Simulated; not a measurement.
Reaction (homolysis of the C–C bond): `FC(F)CCC(F)F` → 2 `[CH2]C(F)F`•

Program: an electronic-structure code. Geometries: PBE0-D4/def2-TZVP. ΔE: electronic, gas phase. CCSD(T)/CBS adds triple-zeta CCSD(T) − MP2 to the extrapolated MP2 energy (def2 sets, frozen cores). Open shells (•) are unrestricted, without spin–orbit coupling. Each species was taken in one conformer, which may not be the lowest.

| species | MP2/CBS(def2) energy (Eh) |
| --- | --- |
| `FC(F)CCC(F)F` | -554.90485 |
| `[CH2]C(F)F`• | -277.36828 |

(1) Work out ΔE.

(2) What do rigid-rotor, harmonic-oscillator terms from PBE0-D4/def2-TZVP frequencies (298.15 K, 1 bar) make of the CCSD(T)/CBS value? (Best estimate.)

Largest T1 diagnostic among the species: 0.012.

Results:

(1) ΔE = 2 × (-277.36828) − (-554.90485) = 0.16829 Eh = +441.8 kJ/mol. CCSD(T)/CBS gives +422.6 kJ/mol.

(2) Computed: ΔZPE = -33.8 kJ/mol, ΔH = +395.4 kJ/mol, ΔS = 223 J/(mol·K), ΔG = +329.0 kJ/mol. Open shells count their whole term as degenerate. Modes under 50 cm⁻¹ make the entropy rough.

The D4 term adds +16.0 kJ/mol with B3LYP and +9.1 kJ/mol with PBE0; it sums over pairs of atoms, weighted by their polarisabilities, and B3LYP, whose exchange is more repulsive, gets the larger term. At CCSD(T), def2-SVP lies +5.2 kJ/mol from the extrapolated value and def2-TZVPP −7.5 kJ/mol.

B3LYP here is the variant with VWN-RPA as its local correlation; programs differ in this.

Wall times of runs on species here (7 to 14 atoms): PBE0-D4/def2-TZVPP single point (2 runs), 2.5 to 5.5 s each on 2 threads, plus one NVIDIA H100 GPU for one of the runs; PBE0-D4/def2-TZVP vibrational analysis (2 runs), 71 s to 3.6 min each on 2 threads, plus one NVIDIA H100 GPU for one of the runs. The processor was AMD EPYC 7R13. The hosts and some GPUs were shared, so the times are rough. The program was a development build.
